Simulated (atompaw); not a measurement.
**Building the PAW (atompaw) potential for oxygen (PBE, scalar-relativistic).**

| Property | Result |
| --- | --- |
| Element | O |
| Generator | atompaw 4.2.0.5 |
| Type | PAW |
| Functional | PBE |
| Relativity | scalar-relativistic |
| Frozen core | [He] |
| Valence charge | 6 |
| Reference configuration | 2s2 2p4 |
| Partial waves | 2s (bound): rc 0.70 bohr; 2s channel at 1.8 Ry: rc 0.95 bohr; 2p (bound): rc 0.95 bohr; 2p channel at 4.4 Ry: rc 0.95 bohr; 3d channel at 0.15 Ry: rc 0.90 bohr; 3d channel at 0.7 Ry: rc 0.95 bohr |
| Local potential | troulliermartins scheme with l = 3 at 1 Ry, radius 0.80 bohr |
| Core correction | smooth core density matched at 0.80 bohr |
| Augmentation charge | sinc compensation charge, radius 0.95 bohr; PAW radius 0.95 bohr; waves and projectors: custom polynom vanderbiltortho |

All-electron outer shells of the reference configuration (PBE, scalar-relativistic, ld1.x):

```tsv
shell	level (eV)	outermost node (bohr)	outermost maximum (bohr)
1s	-514.70	–	0.13
2s	-23.96	0.28	0.87
2p	-9.03	–	0.82
```

**Question.** Does this generation succeed?

**Answer.** No. atompaw 4.2.0.5 stopped with "atompaw: The overlap operator has at least one negative eigenvalue!": the overlap operator built from these waves and projectors is not positive definite.

Cost: the atompaw run behind this lasted 3 s of wall time on one thread (processor not recorded).
